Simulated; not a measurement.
SiO+, multiplicity 2, in its low-lying excited ²Π state (the ground state is ²Σ⁺, with a shorter and stiffer bond), most abundant isotopes (15.9949 and 27.9769 u). Constants from fifth-degree fits in 1/R to seven points on the ²Π solution, which is not the lowest doublet; no spin–orbit coupling, no relativity up to Kr; ω_e x_e and α_e move by some per cent with the fit.

Correlated levels freeze the cores. CBS: X⁻³ extrapolation of the correlation energy, Hartree–Fock from the larger set.

Run with an electronic-structure code (Gaussian orbitals). Each number belongs to the level named beside it.

```tsv
level	r_e (Å)	ω_e (cm⁻¹)	ω_e x_e (cm⁻¹)	α_e (cm⁻¹)
CCSD(T)/CBS(def2-TZVPP, def2-QZVPP)	1.6414	941.6	4.97	0.00487
```

Q: Derive the rotational constants, the centrifugal constant, the fundamental, the zero-point energy and the force constant.

A: 
μ = 10.17671 u.
- CCSD(T)/CBS(def2-TZVPP, def2-QZVPP): B_e = 16.8576/(μ r_e²) = 0.61484 cm⁻¹; B₀ = B_e − α_e/2 = 0.61240 cm⁻¹; D = 4B_e³/ω_e² = 1.05e-06 cm⁻¹; fundamental ω_e − 2ω_e x_e = 932 cm⁻¹; zero-point energy ω_e/2 − ω_e x_e/4 = 470 cm⁻¹; k = μ(2πcω_e)² = 532 N/m

The program is a first-principles code.
